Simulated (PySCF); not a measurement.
C4H10OSi.
Structure used (PBE0-D3(BJ)/def2-SVP), in Å, numbered top down from 1:
```
atom  x, y, z in Å
C1    -2.858   -0.436   -0.423
Si2   -1.389    0.241    0.500
O3    -0.038   -0.556   -0.086
C4     1.236   -0.331    0.414
C5     2.377   -0.460   -0.534
C6     1.989    0.897   -0.004
H7    -2.942   -1.523   -0.274
H8    -2.758   -0.244   -1.503
H9    -3.789    0.036   -0.073
H10   -1.515    0.000    1.974
H11   -1.249    1.717    0.283
H12    1.387   -0.690    1.441
H13    3.304   -0.923   -0.185
H14    2.112   -0.684   -1.570
H15    1.479    1.574   -0.695
H16    2.639    1.391    0.723
```

All values: B3LYP/def2-SVPD (PySCF, non-relativistic), on one gas-phase PBE0-D3(BJ)/def2-SVP geometry that isn't relaxed in the solvent. The solvent is an IEF-PCM continuum (van der Waals radii × 1.2), and excitations are vertical TDDFT with non-equilibrium linear response and a frozen core. Only the electrostatic response of the medium enters.

Gas-phase singlets (H = HOMO, L = LUMO):

```
state  E (eV)  λ (nm)      f  leading configuration
   S1   6.816     182  0.003              H→L+1 95%
   S2   6.934     179  0.004                H→L 93%
   S3   7.278     170  0.010            H-1→L+1 77%
   S4   7.391     168  0.031              H→L+2 78%
   S5   7.419     167  0.006              H-1→L 86%
```

How does the list change in acetone (ε = 20.49)?

```csv
state,E (eV),λ (nm),f,leading configuration,change by rank (eV)
S1,6.886,180,0.004,H→L+1 93%,+0.070
S2,7.038,176,0.005,H→L 91%,+0.104
S3,7.351,169,0.017,H-1→L+1 86%,+0.073
S4,7.457,166,0.032,H→L+2 92%,+0.066
S5,7.514,165,0.009,H-1→L 86%,+0.095
```

Give the list for methanol (ε = 32.61), n² = 1.77.

| state | E (eV) | λ (nm) | f | leading configuration | change by rank (eV) |
| --- | --- | --- | --- | --- | --- |
| S1 | 6.889 | 180 | 0.004 | H→L+1 92% | +0.073 |
| S2 | 7.043 | 176 | 0.005 | H→L 90% | +0.109 |
| S3 | 7.355 | 169 | 0.016 | H-1→L+1 86% | +0.077 |
| S4 | 7.460 | 166 | 0.032 | H→L+2 93% | +0.069 |
| S5 | 7.519 | 165 | 0.009 | H-1→L 85% | +0.100 |

The ground-state energy changes by -0.106 eV from gas to methanol. By how much does the total energy of gas-phase S2 change?

E(S2) = E(S0) + excitation energy, so it changes by -0.106 + 0.109 = +0.003 eV: it isn't lowered at all, while the ground state is. This is the vertical state, with the slow part of the continuum still set for S0.

How do the frontier levels move from gas to methanol?

```
orbital  gas (eV)  solvent (eV)  change (eV)                     Löwdin shares, gas                 Löwdin shares, solvent
 LUMO+2      0.98          1.04        +0.06  Si2 22 %, H11 14 %, O3 11 %, H10 11 %  Si2 21 %, H11 15 %, O3 11 %, H10 11 %
 LUMO+1      0.54          0.62        +0.08      Si2 24 %, C4 9 %, C6 9 %, H10 9 %    Si2 26 %, H10 12 %, H11 9 %, C4 8 %
   LUMO      0.42          0.54        +0.12     Si2 28 %, C1 22 %, H9 10 %, H8 8 %      Si2 31 %, C1 20 %, H9 8 %, H8 7 %
   HOMO     -7.29         -7.29         0.00      O3 34 %, C6 20 %, C4 20 %, C5 8 %      O3 32 %, C6 21 %, C4 21 %, C5 9 %
 HOMO-1     -7.74         -7.74         0.00     O3 31 %, C5 23 %, C4 14 %, C6 10 %     O3 29 %, C5 24 %, C4 15 %, C6 11 %
 HOMO-2     -8.71         -8.67        +0.04   Si2 21 %, H10 18 %, C6 14 %, C5 13 %   Si2 22 %, H10 19 %, C6 11 %, C5 11 %
 HOMO-3     -8.86         -8.79        +0.07    C1 34 %, Si2 26 %, H11 15 %, H7 5 %    C1 32 %, Si2 26 %, H11 17 %, H7 5 %
```

The HOMO–LUMO gap goes from 7.71 to 7.83 eV.

Cost: 3 timed runs behind this (TDDFT B3LYP/def2-SVPD; inputs of 16 atoms) took 58 to 71 s of wall time each, on one thread (processor not recorded).
